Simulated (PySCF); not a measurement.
1,1-difluorobut-1-ene (C4H6F2), SMILES CCC=C(F)F. Atoms are numbered in the order given.

```xyz
12

C     -2.5423    -0.2807    -0.1746
C     -1.1690    -0.7997    -0.5889
C     -0.1256     0.2716    -0.6213
C      0.9565     0.2871     0.1457
F      1.2743    -0.6395     1.0234
F      1.8718     1.2287     0.1355
H     -2.5155     0.1409     0.8418
H     -2.8916     0.5132    -0.8535
H     -3.2918    -1.0865    -0.1897
H     -0.8485    -1.6030     0.0923
H     -1.2414    -1.2590    -1.5906
H     -0.2441     1.1228    -1.2964
```
Charge 0, spin multiplicity 1.

Geometry: PBE0-D3(BJ)/def2-SVP. The values are those of a single conformer.

Method: B3LYP/def2-TZVP in PySCF.

ESP charges are fitted to the potential on shells at 1.4 to 2.0 van der Waals radii. Atomic charges (e):

| atom | Mulliken | ESP fit | Löwdin | IAO | meta-Löwdin |
|---|---|---|---|---|---|
| C1 | -0.32 | -0.36 | -0.30 | -0.40 | -0.32 |
| C2 | -0.13 | 0.41 | -0.28 | -0.24 | -0.18 |
| C3 | -0.25 | -0.61 | -0.19 | -0.26 | -0.22 |
| C4 | 0.40 | 0.46 | -0.48 | 0.56 | 0.53 |
| F5 | -0.18 | -0.15 | 0.23 | -0.26 | -0.24 |
| F6 | -0.17 | -0.17 | 0.23 | -0.25 | -0.24 |
| H7 | 0.11 | 0.10 | 0.12 | 0.14 | 0.11 |
| H8 | 0.10 | 0.09 | 0.12 | 0.13 | 0.10 |
| H9 | 0.11 | 0.07 | 0.12 | 0.14 | 0.11 |
| H10 | 0.11 | -0.03 | 0.14 | 0.14 | 0.11 |
| H11 | 0.10 | -0.03 | 0.14 | 0.14 | 0.11 |
| H12 | 0.12 | 0.22 | 0.15 | 0.16 | 0.13 |

### Question
Give the Mayer and Wiberg (Löwdin basis) orders of the bonds. (The exact figures need the calculation; the answer reports its results.)

### Answer

| bond | Mayer | Wiberg |
|---|---|---|
| C1–C2 | 0.96 | 1.28 |
| C2–C3 | 0.96 | 1.23 |
| C3–C4 | 1.88 | 1.99 |
| C4–F5 | 1.12 | 1.80 |
| C4–F6 | 1.11 | 1.81 |
| C1–H7 | 0.97 | 0.91 |
| C1–H8 | 0.98 | 0.91 |
| C1–H9 | 0.97 | 0.91 |
| C2–H10 | 0.97 | 0.84 |
| C2–H11 | 0.96 | 0.84 |
| C3–H12 | 0.94 | 0.81 |
